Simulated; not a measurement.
Neutral oxygen, 8 electrons, occupied as [He] 2s2 2p4. Calculated with a radial shooting solver on a logarithmic mesh with Libxc functionals: scalar-relativistic Kohn-Sham, r2SCAN, spin-polarised, spherical densities, finite nucleus; open shells are filled with parallel spins first; meta-GGA in the generalised Kohn-Sham scheme; Fermi nuclear charge, rms radius 2.6991 fm.

Normalised radial functions P(r) = r R(r), r in bohr:

r	1s up	2s up	2p down
0.01473	0.5666	0.1346	0.0030
0.01828	0.6834	0.1622	0.0045
0.02269	0.8186	0.1940	0.0068
0.02793	0.9663	0.2286	0.0101
0.03466	1.1363	0.2681	0.0151
0.04302	1.3194	0.3098	0.0225
0.05339	1.5079	0.3514	0.0333
0.06574	1.6837	0.3878	0.0481
0.08159	1.8444	0.4165	0.0697
0.1013	1.9624	0.4284	0.0998
0.1257	2.0144	0.4144	0.1406
0.1547	1.9821	0.3669	0.1921
0.192	1.8494	0.2732	0.2598
0.2383	1.6164	0.1290	0.3419
0.2958	1.3041	-0.0651	0.4358
0.3642	0.9666	-0.2894	0.5354
0.452	0.6303	-0.5358	0.6395
0.561	0.3583	-0.7585	0.7300
0.6963	0.1726	-0.9152	0.7926
0.8641	0.0672	-0.9713	0.8140
1.064	0.0212	-0.9200	0.7883
1.32	0.0047	-0.7743	0.7152
1.639	0.0007	-0.5757	0.6056
2.034	0.0001	-0.3736	0.4756
2.504	0.0000	-0.2128	0.3482
3.108	0.0000	-0.0984	0.2295
3.857	0.0000	-0.0360	0.1353
4.787	0.0000	-0.0100	0.0694

1s up: eigenvalue -520.54 eV, 0 radial nodes, <r> = 0.200 bohr, 90 % of the charge inside 0.357 bohr. 2s up: eigenvalue -26.982 eV, 1 radial node at r = 0.277 bohr, <r> = 1.12 bohr, 90 % of the charge inside 1.80 bohr. 2p down: eigenvalue -6.785 eV, 0 radial nodes, <r> = 1.35 bohr, 90 % of the charge inside 2.40 bohr.

The calculation behind this took 0.11 s (wall time) on one thread (processor not recorded).
